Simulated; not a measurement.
The gradient vanishes at this geometry of AlBF4 (point group C3v).

```xyz
6

Al    -0.1691     0.0000    -0.8106
B      0.2904     0.0000     1.3935
F      1.3753     0.0000    -1.3963
F     -1.0202     1.4129    -0.8970
F     -1.0202    -1.4129    -0.8970
F      0.5439     0.0000     2.6078
```
Charge 0, spin multiplicity 1.

Question: Is this stationary point a minimum or a saddle point for PBE0-D3(BJ)/def2-TZVP, restricted? Give the evidence from the Hessian.

Answer: Minimum. Vibrational wavenumbers (cm⁻¹): 57, 58, 222, 226, 226, 327 (the lowest ones). The finite-difference Hessian keeps the D3 coordination weights fixed. Another start of this set ends 22.8 kcal/mol lower at this level (F[B](F)[Al]([F])[F]; C2v).
